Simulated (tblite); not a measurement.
A geometry optimisation, step by step.

Species: C₈H₆F (doublet state).
Numbering: `[F:1][C:2]1=[CH:3][C@@H:4]2[C:5]3[CH:6]=[CH:7][C@H:8]1[C@H:9]23` (hydrogens: H10 on C3; H11 on C4; H12 on C6; H13 on C7; H14 on C8; H15 on C9)
Bond orders are those of one Lewis drawing.

Computed with GFN2-xTB (tblite), gas phase: L-BFGS steps from a force-field or distance-geometry start until the largest atomic force falls under 0.01 eV/Å. 13 of its 36 geometries are shown.

Step 0: E = -673.4107 eV, largest atomic force 2.558 eV/Å
```
atom  x, y, z in Å  |  force x, y, z in eV/Å
F1      0.693    2.675   -0.062   -0.401  -1.096   0.243
C2      0.607    1.310    0.033    1.516   0.276  -0.547
C3      1.484    0.471   -0.542    0.270   1.269  -1.428
C4      1.149   -0.916   -0.269    2.132  -1.075   0.919
C5     -0.193   -1.533   -0.379   -1.832   1.263  -0.037
C6     -1.411   -0.820   -0.801   -0.101   0.287  -0.625
C7     -1.540    0.351   -0.142   -1.089  -0.343  -0.331
C8     -0.400    0.546    0.807   -1.232   0.643   0.633
C9      0.183   -0.831    0.881    0.531  -1.387   0.922
H10     2.326    0.788   -1.167   -0.518  -0.226   0.238
H11     2.011   -1.622   -0.156   -0.735   0.557  -0.343
H12    -2.158   -1.127   -1.533    0.609  -0.144   0.105
H13    -2.372    1.066   -0.259    0.750  -0.430  -0.051
H14    -0.704    0.993    1.740   -0.017   0.269   0.398
H15     0.321   -1.342    1.827    0.117   0.137  -0.094
```

Step 3: E = -673.7558 eV, largest atomic force 0.551 eV/Å
```
atom  x, y, z in Å  |  force x, y, z in eV/Å
F1      0.671    2.638   -0.050   -0.190  -0.166   0.068
C2      0.645    1.298    0.031   -0.318  -0.118   0.197
C3      1.481    0.477   -0.595    0.139  -0.134  -0.216
C4      1.188   -0.919   -0.228   -0.091  -0.151  -0.028
C5     -0.234   -1.476   -0.369    0.331  -0.005  -0.027
C6     -1.417   -0.794   -0.831    0.157   0.144  -0.070
C7     -1.574    0.339   -0.138    0.022   0.169   0.272
C8     -0.428    0.556    0.816    0.115  -0.027   0.375
C9      0.195   -0.856    0.898   -0.181   0.328   0.404
H10     2.324    0.787   -1.179   -0.017  -0.052  -0.255
H11     2.005   -1.622   -0.175    0.005  -0.078  -0.184
H12    -2.132   -1.143   -1.544    0.124  -0.205  -0.407
H13    -2.351    1.058   -0.267   -0.199   0.264  -0.106
H14    -0.708    1.014    1.767    0.061   0.102  -0.112
H15     0.329   -1.349    1.843    0.042  -0.071   0.090
```

Step 6: E = -673.8147 eV, largest atomic force 0.443 eV/Å
```
atom  x, y, z in Å  |  force x, y, z in eV/Å
F1      0.643    2.612   -0.039   -0.126   0.027   0.004
C2      0.640    1.273    0.039   -0.084   0.043  -0.094
C3      1.475    0.467   -0.618   -0.008   0.026   0.206
C4      1.188   -0.924   -0.215   -0.001  -0.049  -0.077
C5     -0.223   -1.451   -0.362   -0.082  -0.100   0.077
C6     -1.405   -0.770   -0.847    0.115  -0.022   0.114
C7     -1.587    0.345   -0.117    0.029   0.056  -0.115
C8     -0.429    0.555    0.842   -0.044  -0.013  -0.017
C9      0.191   -0.843    0.928    0.109  -0.168  -0.105
H10     2.321    0.781   -1.211   -0.296  -0.128  -0.079
H11     2.006   -1.633   -0.198   -0.086  -0.018  -0.026
H12    -2.099   -1.162   -1.581    0.408   0.172  -0.002
H13    -2.358    1.079   -0.278    0.039   0.056   0.052
H14    -0.705    1.037    1.776    0.056   0.116   0.044
H15     0.336   -1.359    1.861   -0.027   0.001   0.019
```

Step 9: E = -673.8625 eV, largest atomic force 0.335 eV/Å
```
atom  x, y, z in Å  |  force x, y, z in eV/Å
F1      0.594    2.597   -0.031   -0.056   0.126  -0.091
C2      0.615    1.260    0.035    0.070   0.060   0.067
C3      1.467    0.459   -0.603   -0.157  -0.056  -0.118
C4      1.185   -0.935   -0.217    0.024   0.112   0.242
C5     -0.220   -1.454   -0.345   -0.145   0.013   0.127
C6     -1.374   -0.751   -0.841   -0.096   0.016  -0.027
C7     -1.586    0.364   -0.114    0.106  -0.100   0.007
C8     -0.432    0.549    0.866   -0.036  -0.006  -0.133
C9      0.198   -0.852    0.945   -0.063  -0.030  -0.118
H10     2.268    0.754   -1.258   -0.128   0.005  -0.038
H11     1.994   -1.648   -0.223    0.050  -0.061   0.044
H12    -2.001   -1.148   -1.622    0.097   0.206  -0.082
H13    -2.358    1.107   -0.279    0.279  -0.173   0.065
H14    -0.690    1.073    1.785    0.037  -0.093   0.026
H15     0.337   -1.367    1.878    0.019  -0.020   0.030
```

Step 12: E = -673.8890 eV, largest atomic force 0.275 eV/Å
```
atom  x, y, z in Å  |  force x, y, z in eV/Å
F1      0.557    2.600   -0.040    0.012  -0.037  -0.119
C2      0.605    1.262    0.040    0.000   0.011  -0.001
C3      1.442    0.450   -0.608   -0.053   0.032  -0.070
C4      1.185   -0.937   -0.194   -0.060  -0.088  -0.062
C5     -0.231   -1.459   -0.322    0.150  -0.067  -0.053
C6     -1.361   -0.743   -0.839    0.064  -0.129  -0.060
C7     -1.571    0.364   -0.109    0.045  -0.018   0.071
C8     -0.434    0.546    0.875    0.134  -0.007   0.183
C9      0.194   -0.859    0.955   -0.025   0.097   0.225
H10     2.215    0.738   -1.294   -0.017   0.034  -0.063
H11     1.988   -1.661   -0.231   -0.031   0.095   0.120
H12    -1.931   -1.111   -1.666   -0.165   0.115  -0.188
H13    -2.326    1.110   -0.272    0.002   0.090  -0.035
H14    -0.676    1.081    1.792   -0.043  -0.145   0.033
H15     0.339   -1.373    1.889   -0.013   0.017   0.017
```

Step 15: E = -673.9065 eV, largest atomic force 0.178 eV/Å
```
atom  x, y, z in Å  |  force x, y, z in eV/Å
F1      0.538    2.602   -0.063    0.009  -0.094  -0.073
C2      0.602    1.265    0.043   -0.056  -0.078  -0.030
C3      1.419    0.447   -0.620    0.076  -0.013   0.019
C4      1.178   -0.941   -0.183    0.020   0.047  -0.088
C5     -0.227   -1.469   -0.311   -0.043   0.027  -0.012
C6     -1.350   -0.751   -0.843    0.026   0.120   0.037
C7     -1.554    0.357   -0.102   -0.027  -0.033  -0.063
C8     -0.424    0.542    0.891   -0.086  -0.038  -0.002
C9      0.192   -0.856    0.973    0.113  -0.092  -0.102
H10     2.180    0.733   -1.321   -0.024   0.002  -0.057
H11     1.985   -1.658   -0.216    0.043   0.062   0.107
H12    -1.909   -1.068   -1.708   -0.001   0.063   0.090
H13    -2.298    1.115   -0.271    0.012   0.056  -0.060
H14    -0.675    1.065    1.807   -0.065  -0.022   0.150
H15     0.339   -1.375    1.901    0.002  -0.008   0.084
```

Step 18: E = -673.9157 eV, largest atomic force 0.104 eV/Å
```
atom  x, y, z in Å  |  force x, y, z in eV/Å
F1      0.529    2.590   -0.084   -0.041  -0.012  -0.026
C2      0.593    1.256    0.041   -0.011  -0.016   0.012
C3      1.416    0.444   -0.624   -0.009  -0.022   0.015
C4      1.178   -0.941   -0.188    0.043  -0.021   0.092
C5     -0.226   -1.472   -0.309   -0.018   0.025  -0.022
C6     -1.342   -0.744   -0.846   -0.022   0.058   0.025
C7     -1.551    0.357   -0.101    0.007   0.073   0.046
C8     -0.427    0.535    0.903   -0.015  -0.015  -0.022
C9      0.200   -0.863    0.976   -0.099   0.007  -0.029
H10     2.161    0.732   -1.342   -0.033   0.011  -0.013
H11     1.990   -1.649   -0.195    0.095  -0.029   0.017
H12    -1.900   -1.040   -1.718    0.027  -0.004   0.077
H13    -2.283    1.125   -0.279    0.030   0.010  -0.037
H14    -0.682    1.051    1.828    0.013  -0.081  -0.046
H15     0.340   -1.376    1.914    0.034   0.015  -0.087
```

Step 20: E = -673.9189 eV, largest atomic force 0.081 eV/Å
```
atom  x, y, z in Å  |  force x, y, z in eV/Å
F1      0.520    2.584   -0.095   -0.054  -0.001  -0.011
C2      0.588    1.252    0.041    0.029   0.019   0.005
C3      1.413    0.441   -0.624   -0.014  -0.022   0.015
C4      1.181   -0.942   -0.182    0.007  -0.054   0.041
C5     -0.228   -1.471   -0.308    0.056   0.000  -0.043
C6     -1.338   -0.736   -0.844    0.020  -0.019   0.012
C7     -1.548    0.362   -0.097   -0.004   0.027   0.014
C8     -0.429    0.531    0.907    0.063   0.026   0.022
C9      0.197   -0.867    0.976   -0.051   0.040   0.049
H10     2.146    0.730   -1.355   -0.037   0.001   0.025
H11     1.998   -1.647   -0.186    0.020  -0.005   0.009
H12    -1.889   -1.027   -1.719   -0.041  -0.030  -0.011
H13    -2.274    1.132   -0.284   -0.027   0.071  -0.022
H14    -0.683    1.041    1.835    0.018  -0.046  -0.032
H15     0.343   -1.376    1.914    0.016  -0.008  -0.074
```

Step 23: E = -673.9207 eV, largest atomic force 0.040 eV/Å
```
atom  x, y, z in Å  |  force x, y, z in eV/Å
F1      0.512    2.582   -0.102   -0.034   0.010  -0.014
C2      0.588    1.250    0.041    0.006   0.010   0.015
C3      1.412    0.438   -0.622    0.006   0.007   0.013
C4      1.184   -0.945   -0.177    0.006   0.016  -0.010
C5     -0.226   -1.470   -0.311   -0.007   0.006   0.007
C6     -1.337   -0.734   -0.844   -0.002   0.002  -0.022
C7     -1.548    0.366   -0.096    0.006   0.000  -0.028
C8     -0.427    0.531    0.908   -0.010   0.003  -0.008
C9      0.194   -0.866    0.976    0.036  -0.009  -0.015
H10     2.139    0.731   -1.357   -0.004  -0.011   0.004
H11     2.004   -1.647   -0.179   -0.013  -0.009   0.014
H12    -1.891   -1.024   -1.717   -0.019  -0.020   0.005
H13    -2.271    1.140   -0.289    0.020   0.011   0.007
H14    -0.683    1.033    1.838    0.015   0.020   0.024
H15     0.345   -1.378    1.909   -0.007  -0.036   0.010
```

Step 26: E = -673.9213 eV, largest atomic force 0.033 eV/Å
```
atom  x, y, z in Å  |  force x, y, z in eV/Å
F1      0.504    2.582   -0.106   -0.010  -0.002  -0.009
C2      0.589    1.252    0.043   -0.021  -0.002  -0.005
C3      1.412    0.438   -0.620    0.011   0.023   0.000
C4      1.185   -0.945   -0.177   -0.004   0.014   0.003
C5     -0.225   -1.468   -0.312   -0.008   0.006   0.000
C6     -1.336   -0.732   -0.846   -0.005   0.007   0.005
C7     -1.547    0.368   -0.099    0.024   0.003   0.011
C8     -0.426    0.532    0.909   -0.002  -0.018   0.013
C9      0.196   -0.866    0.976   -0.025  -0.006   0.005
H10     2.136    0.729   -1.357    0.023   0.005  -0.013
H11     2.005   -1.648   -0.175   -0.007  -0.003  -0.002
H12    -1.895   -1.027   -1.716    0.003  -0.006   0.013
H13    -2.267    1.145   -0.290    0.029  -0.015   0.003
H14    -0.681    1.032    1.841    0.004   0.002  -0.015
H15     0.345   -1.383    1.907   -0.013  -0.008  -0.008
```

Step 29: E = -673.9216 eV, largest atomic force 0.018 eV/Å
```
atom  x, y, z in Å  |  force x, y, z in eV/Å
F1      0.498    2.582   -0.110   -0.010  -0.005   0.001
C2      0.588    1.252    0.044    0.003  -0.004  -0.017
C3      1.413    0.440   -0.619    0.002  -0.009  -0.005
C4      1.186   -0.943   -0.176   -0.004  -0.003   0.005
C5     -0.225   -1.467   -0.313    0.011  -0.008  -0.008
C6     -1.336   -0.731   -0.846    0.005  -0.008   0.011
C7     -1.544    0.369   -0.099   -0.006  -0.005   0.011
C8     -0.426    0.530    0.911    0.014   0.007   0.000
C9      0.195   -0.867    0.976    0.001   0.000   0.003
H10     2.136    0.729   -1.359    0.005   0.008   0.009
H11     2.003   -1.648   -0.173   -0.009   0.011  -0.008
H12    -1.896   -1.028   -1.714    0.001   0.005   0.002
H13    -2.262    1.147   -0.290    0.003   0.012  -0.003
H14    -0.679    1.032    1.841   -0.006   0.001  -0.001
H15     0.344   -1.387    1.906   -0.011  -0.003  -0.001
```

Step 32: E = -673.9217 eV, largest atomic force 0.014 eV/Å
```
atom  x, y, z in Å  |  force x, y, z in eV/Å
F1      0.495    2.581   -0.111   -0.004   0.000  -0.004
C2      0.587    1.252    0.042   -0.001   0.000   0.003
C3      1.414    0.440   -0.619   -0.005   0.000  -0.002
C4      1.185   -0.943   -0.175    0.005  -0.002  -0.004
C5     -0.224   -1.468   -0.314   -0.005   0.000   0.009
C6     -1.336   -0.732   -0.846   -0.004  -0.001   0.001
C7     -1.543    0.369   -0.098   -0.005  -0.002  -0.002
C8     -0.425    0.530    0.911   -0.007  -0.001  -0.005
C9      0.195   -0.867    0.976    0.009   0.001  -0.003
H10     2.137    0.730   -1.358    0.003   0.001   0.007
H11     2.002   -1.648   -0.174    0.011  -0.006  -0.006
H12    -1.897   -1.028   -1.713    0.002   0.006   0.002
H13    -2.260    1.148   -0.291    0.004   0.003  -0.001
H14    -0.679    1.032    1.841    0.003   0.002   0.000
H15     0.342   -1.389    1.905   -0.006  -0.002   0.004
```

Step 35: E = -673.9218 eV, largest atomic force 0.006 eV/Å
```
atom  x, y, z in Å  |  force x, y, z in eV/Å
F1      0.493    2.581   -0.112    0.001  -0.001  -0.005
C2      0.587    1.252    0.042   -0.004  -0.001   0.002
C3      1.414    0.440   -0.619   -0.001   0.003   0.003
C4      1.186   -0.943   -0.175    0.000  -0.003  -0.002
C5     -0.224   -1.468   -0.313    0.000   0.002   0.001
C6     -1.336   -0.732   -0.845   -0.001   0.001   0.000
C7     -1.543    0.369   -0.097    0.004   0.002   0.001
C8     -0.425    0.530    0.911    0.000  -0.003   0.005
C9      0.196   -0.868    0.976   -0.005   0.000   0.004
H10     2.138    0.731   -1.357    0.003   0.000   0.002
H11     2.003   -1.648   -0.175    0.004   0.000  -0.004
H12    -1.896   -1.027   -1.713   -0.003  -0.001  -0.004
H13    -2.258    1.149   -0.291   -0.001  -0.002  -0.001
H14    -0.679    1.032    1.841    0.003  -0.001  -0.002
H15     0.340   -1.390    1.906    0.000   0.004  -0.001
```

**Question.** Summarise the path.

**Answer.** The energy falls by 11.79 kcal/mol from step 0 to step 35; nine tenths of that is first reached at step 10. It falls at every step. The largest force goes from 2.558 to 0.006 eV/Å. Among the bonds C4–H11 changes most, from 1.120 to 1.079 Å; the atoms move by 0.154 Å rms after alignment.

The cost below is that of the whole relaxation. On one thread, Intel Xeon at 2.50 GHz (x86_64), no GPU (shared host), this took 0.41 s.
